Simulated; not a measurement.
Reactions of `CCc1cccc(C)c1`.

Gas-phase electronic energies from the program, PBE0-D4/def2-TZVP geometries. CBS: MP2 limit from def2 TZ/QZ plus the TZ coupled-cluster correction, frozen cores. This one scheme is used for every species, atoms too. For atomizations the MP2-based limit and the directly extrapolated one differ by several kJ/mol either way, and by 10 to 25 for some Ge, Se and Sn compounds, so smaller differences from it don't rank the levels. Functionals use def2-TZVPP. No spin–orbit coupling; open shells (•) take unrestricted orbitals. Spin–orbit coupling would lower the free atoms: a little for C. Each species was taken in one conformer, which may not be the lowest.

| reaction | CCSD(T)/CBS(def2) (kJ/mol) |
| --- | --- |
| `CCc1cccc(C)c1` + `FC1C=C1` → `CC1=CC1F` + `CCc1ccccc1` | ? |
| `CCc1cccc(C)c1` → 9 C• + 12 H• | 9419 |
| `CCc1cccc(C)c1` + H₂ → `Cc1ccccc1` + `CC` | -49 |
| `CCc1cccc(C)c1` + `N[SiH2]S` → `CS[SiH2]N` + `CCc1ccccc1` | 19 |

**Question.** Fill in the missing values. (Best estimate.)

**Answer.** The calculation gave: `CCc1cccc(C)c1` + `FC1C=C1` → `CC1=CC1F` + `CCc1ccccc1`: -15.4 kJ/mol.

Largest T1 diagnostic: 0.011, for `FC1C=C1`.

Wall-clock times of runs on species here: PBE0-D4/def2-TZVP vibrational analysis (7 runs), 0.15 s to 3.3 min each. They ran on 2 to 4 threads of various AMD EPYC, Arm Neoverse and Intel Xeon processors (where recorded), plus one NVIDIA H100 GPU for one of the runs. Some shared hosts and GPUs; development build.
